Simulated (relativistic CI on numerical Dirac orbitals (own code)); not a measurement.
**Pa4+: 5d photoemission**

Computed with this model: Dirac-Coulomb-Breit CI, KLI orbitals optimised for each configuration, model QED (radiative potential, 1s self-energy scaled to tabulated hydrogen-like ionisation energies), valence Slater integrals scaled by 0.8, multiplet model of photoemission in the sudden approximation; configurations [Rn] 5f → [Xe] 4f14 5d9 5f 6s2 6p6; 300 K; Lorentzian 1.12 eV and Gaussian 0.6 eV FWHM. Energies are those of the free ion, without screening or charge transfer. The energies are binding energies and can lie tens of eV above those of solids. S is read from ⟨S²⟩ = S(S + 1).

Field parameters in Wybourne normalisation; cubic f-shell fields have B⁴₄ = √(5/14) B⁴₀ and B⁶₄ = −√(7/2) B⁶₀. The field is a parameter set, without covalency.

free ion: ground-state S = 0.50, centroid 140.59 eV. Peaks (eV, height): 137.6 (100), 140.6 (16), 144.0 (60), 146.0 (39), 158.4 (9).

Oh, B40 = -10280, B60 = -1350 cm⁻¹: ground-state S = 0.50, centroid 140.60 eV. Peaks (eV, height): 137.0 (100), 140.8 (16), 144.2 (64), 146.0 (36), 158.4 (9).

Strongest unbroadened transitions for Oh, B40 = -10280, B60 = -1350 cm⁻¹:

```
Energy (eV)  Relative strength
     135.36               71.4
     136.49               51.8
     136.61               36.9
     136.76              100.0
     136.77               90.6
     136.88               35.3
     136.93               65.8
     137.61               61.5
     137.72               61.2
     138.02               56.0
     138.17               61.1
     140.96               37.3
     143.98               37.3
     144.06               95.6
     144.09               53.3
     144.11               63.1
     145.05               66.8
     158.48               43.2
```
